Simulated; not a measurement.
Values are calculated unless marked as measured or tabulated.
Fractional charge and spin in the 7s shell of californium: the spin-up occupation runs from 0 to 1 and the spin-down occupation from 0 to 1; the fullest corner is Cf, [Rn] 5f(up 5, down 5) 7s(up 1, down 1). Level of theory: scalar-relativistic Kohn-Sham, r2SCAN, spin-polarised, spherical densities, finite nucleus; meta-GGA in the generalised Kohn-Sham scheme; Fermi nuclear charge, rms radius of each element as measured or else 0.836 A^(1/3) + 0.57 fm (a radial shooting solver on a logarithmic mesh with Libxc functionals). Energy (eV) minus the two flat planes that join the four corners (they meet along the diagonal where the two added fractions sum to one electron); zero is where a piecewise linear energy would lie.

\begin{tabular}{lrrrrr}
down \ up & 0 & 0.25 & 0.5 & 0.75 & 1 \\ \hline
0 & 0.000 & -0.434 & -0.585 & -0.445 & 0.000 \\
0.25 & -0.434 & -0.472 & -0.232 & 0.294 & -0.389 \\
0.5 & -0.585 & -0.232 & 0.393 & -0.208 & -0.521 \\
0.75 & -0.445 & 0.294 & -0.208 & -0.440 & -0.394 \\
1 & 0.000 & -0.389 & -0.521 & -0.394 & 0.000 \\
\end{tabular}

Corners above the fullest one (they belong to Cf+ and the next ion): (up 1, down 0) 6.165 eV, (up 0, down 1) 6.165 eV, (up 0, down 0) 18.346 eV. With half an added electron in each spin the energy lies 0.393 eV from the planes, and with half an added electron in spin up alone -0.585 eV. The planes are only a guide here: the flat-plane condition holds for ground states with one frontier orbital, while other shells are open and held unpolarised.

Cost: 15 timed runs behind this took 0.44 to 0.6 s of wall time each (median 0.5 s), on one thread (processor not recorded).
